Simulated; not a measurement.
Results of a calculation; reference values are marked as such.
Species: No24+. Configuration: [Xe] 4f14 5d10.

Code: a radial shooting solver on a logarithmic mesh with Libxc functionals. Model: scalar-relativistic Kohn-Sham, LB94 model potential, spin-unpolarised, spherical densities, finite nucleus; Fermi nuclear charge, rms radius 5.9 fm (estimated from 0.836 A^(1/3) + 0.57 fm).

Energy parts (eV):
| part | energy |
|---|---|
| kinetic | 1225988.66 |
| electron-nucleus | -2513825.97 |
| Hartree | 313833.53 |
(The LB94 potential has no energy functional, so no total or exchange-correlation energy is given.)

Orbitals (lengths in bohr, moments of r in powers of bohr):
orbital  occ.  eigenvalue (eV)  <1/r>       <r^4>
1s          2        -151003.5  150.0   1.099e-07
2s          2        -29941.88  35.44  0.00001422
2p          6        -23963.93  27.67  0.00001463
3s          2        -8264.010  12.90   0.0004996
3p          6        -6642.855  10.77   0.0006521
3d         10        -5455.257  9.852   0.0005121
4s          2        -2665.908  5.661    0.009564
4p          6        -2138.601  4.827     0.01402
4d         10        -1685.661  4.360     0.01694
4f         14        -1235.814  4.036     0.01623
5s          2        -1059.103  2.714      0.1371
5p          6        -879.2594  2.326      0.2171
5d         10        -711.6867  2.040      0.3294
5f          0        -547.3494  1.758      0.5285
6s          0        -560.6469  1.477       1.313
6p          0        -488.0396  1.314       1.975
6d          0        -414.7018  1.183       2.986

The highest occupied level is 5d at -711.69 eV. The electron density at the nucleus is 1.639e+07 e/bohr^3 (large components only). Summed over all electrons, <r^2> = 11.39 bohr^2, which gives a Langevin (diamagnetic) susceptibility term of -9.02 x 10^-6 cm^3/mol. The density falls to 0.001 e/bohr^3 at r = 1.59 bohr.

The calculation behind this took 8 s (wall time) on one thread (processor not recorded).
